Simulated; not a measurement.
The numbers below are computed, except where a source is named.
Cu V, 25 electrons, occupied as [Ne] 3s2 3p4 3d9 (not the ground configuration). Code: a radial shooting solver on a logarithmic mesh with Libxc functionals. Model: non-relativistic Kohn-Sham, BLYP, spin-polarised, spherical densities, point nucleus; open shells are filled with parallel spins first.

Normalised radial functions P(r) = r R(r), r in bohr:

r         2p down    3s up    4s up
0.004897   0.0159   0.1556   0.0588
0.005566   0.0204   0.1733   0.0655
0.006326   0.0260   0.1925   0.0728
0.007247   0.0337   0.2144   0.0811
0.008237   0.0429   0.2364   0.0894
0.009362   0.0546   0.2594   0.0981
0.01064    0.0692   0.2833   0.1071
0.01219    0.0888   0.3089   0.1168
0.01385    0.1121   0.3327   0.1257
0.01575    0.1409   0.3553   0.1343
0.0179     0.1765   0.3757   0.1420
0.0205     0.2233   0.3934   0.1486
0.0233     0.2772   0.4047   0.1528
0.02649    0.3424   0.4089   0.1543
0.0301     0.4204   0.4037   0.1523
0.03421    0.5127   0.3870   0.1459
0.0392     0.6279   0.3539   0.1332
0.04455    0.7533   0.3059   0.1149
0.05063    0.8950   0.2400   0.0897
0.05755    1.0520   0.1550   0.0573
0.06593    1.2327   0.0442   0.0152
0.07494    1.4109  -0.0772  -0.0309
0.08517    1.5904  -0.2106  -0.0815
0.0968     1.7624  -0.3490  -0.1337
0.1109     1.9246  -0.4903  -0.1867
0.126      2.0449  -0.6044  -0.2288
0.1433     2.1208  -0.6852  -0.2575
0.1628     2.1408  -0.7174  -0.2669
0.1865     2.0918  -0.6830  -0.2495
0.212      1.9767  -0.5762  -0.2039
0.241      1.7986  -0.3947  -0.1292
0.2739     1.5690  -0.1455  -0.0290
0.3138     1.2888   0.1738   0.0959
0.3566     1.0144   0.4967   0.2174
0.4053     0.7528   0.8068   0.3256
0.4606     0.5234   1.0683   0.4027
0.5236     0.3384   1.2499   0.4321
0.5998     0.1947   1.3333   0.3982
0.6817     0.1053   1.3052   0.3013
0.7748     0.0514   1.1873   0.1475
0.8806     0.0224   1.0059  -0.0484
1.009      0.0081   0.7797  -0.2782
1.147      0.0027   0.5680  -0.4874
1.303      0.0007   0.3822  -0.6631
1.481      0.0002   0.2358  -0.7834
1.697      0.0000   0.1272  -0.8351
1.929      0.0000   0.0638  -0.8096
2.192      0.0000   0.0284  -0.7216
2.491      0.0000   0.0111  -0.5897
2.854      0.0000   0.0035  -0.4282
3.244      0.0000   0.0010  -0.2836
3.687      0.0000   0.0002  -0.1678
4.191      0.0000   0.0000  -0.0878
4.801      0.0000   0.0000  -0.0380
5.457      0.0000   0.0000  -0.0148
6.202      0.0000   0.0000  -0.0048

2p down: eigenvalue -987.00 eV, 0 radial nodes, <r> = 0.207 bohr, 90 % of the charge inside 0.339 bohr. 3s up: eigenvalue -183.61 eV, 2 radial nodes at r = 0.0692, 0.292 bohr, <r> = 0.706 bohr, 90 % of the charge inside 1.05 bohr. 4s up (empty): eigenvalue -48.780 eV, 3 radial nodes at r = 0.0689, 0.283, 0.855 bohr, <r> = 1.91 bohr, 90 % of the charge inside 2.77 bohr.

Cost: the calculation behind this took 0.14 s on one thread of Intel Xeon Platinum 8375C. The host was shared with other jobs, which can slow a run.
